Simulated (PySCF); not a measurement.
Here is a job for PySCF.
```python
from pyscf import gto, scf, cc

mol = gto.M(
    atom='''
P     0.00000000    0.00000000    0.00000000
''',
    basis='cc-pvtz',
    spin=3,
    verbose=4,
)

mf = scf.UHF(mol)
mf.kernel()

mycc = cc.CCSD(mf, frozen=5)
mycc.kernel()
et = mycc.ccsd_t()
print('E(CCSD(T)) = %.10f' % (mycc.e_tot + et))
```

Q: What does this run give for the coupled-cluster correlation energy (without the perturbative part), number of basis functions?

A: 
* **coupled-cluster correlation energy (without the perturbative part)**: -0.1009 Eh
* **number of basis functions**: 34

The correlation energy is that of the quartet, the atom's ground state, with the five core orbitals frozen.
